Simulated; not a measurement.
Breaking the Ga1–H2 bond in FGaH2 (SMILES [F][GaH2]) (multiplicity 1 held, fragments rigid). Energies count from the point at 1.556 Å.
Geometry at that point (charge 0, multiplicity 1):
```xyz
4

Ga    -0.1531    -0.2983     0.0991
H      0.6238    -1.0578     1.2132
H     -1.4763    -0.6025    -0.6615
F      0.6222     1.2119    -0.4027
```

R- and RO- levels are restricted; in cc, def2 and unpolarised 6-31G sets they are followed outwards from rest. U- levels take the lowest unrestricted solution at each point, which mixes spins at long bonds. Active spaces are followed from a long bond inwards. Levels need not reach the same state.

Cores are frozen in the correlated methods. Filled d and f shells under p-block atoms count as core.

The values were computed with an electronic-structure code. Each number belongs to the level named beside it.

| level | energy at R = 4.980 Å (kcal/mol) |
|---|---|
| U-r2SCAN/cc-pVTZ | 80.22 |
| U-B3LYP/cc-pVTZ | 81.39 |
| R-wB97X-V/cc-pVTZ | … |
| R-SCS-MP2/cc-pVTZ | … |
| U-SCS-MP2/cc-pVTZ | 82.67 |
| R-CCSD/cc-pVTZ | 90.52 |
| R-CCSD(T)/cc-pVTZ | 76.23 |
| FIC-NEVPT4(SD) on CASSCF(2,2)/cc-pVTZ | 82.48 |
| FIC-MRCISD+Q on CASSCF(2,2)/cc-pVTZ | 83.27 |

At this distance restricted coupled cluster fails: R-CCSD ends too high and R-CCSD(T) falls below the multireference values, so neither gives the bond's true energy.

Question: Complete the blanks.

Answer: 
- R-wB97X-V/cc-pVTZ, energy at R = 4.980 Å (kcal/mol): 148.01
- R-SCS-MP2/cc-pVTZ, energy at R = 4.980 Å (kcal/mol): 105.73

Doubts at one or more of the structures used: a spin-contaminated determinant (U-r2SCAN/cc-pVTZ, U-B3LYP/cc-pVTZ, U-SCS-MP2/cc-pVTZ); a restricted determinant that unrestricted orbitals would lower (R-wB97X-V/cc-pVTZ, R-SCS-MP2/cc-pVTZ, R-CCSD/cc-pVTZ, R-CCSD(T)/cc-pVTZ); other coupled-cluster roots lie near (R-CCSD/cc-pVTZ, R-CCSD(T)/cc-pVTZ); T1 above 0.05 (R-CCSD/cc-pVTZ, R-CCSD(T)/cc-pVTZ).
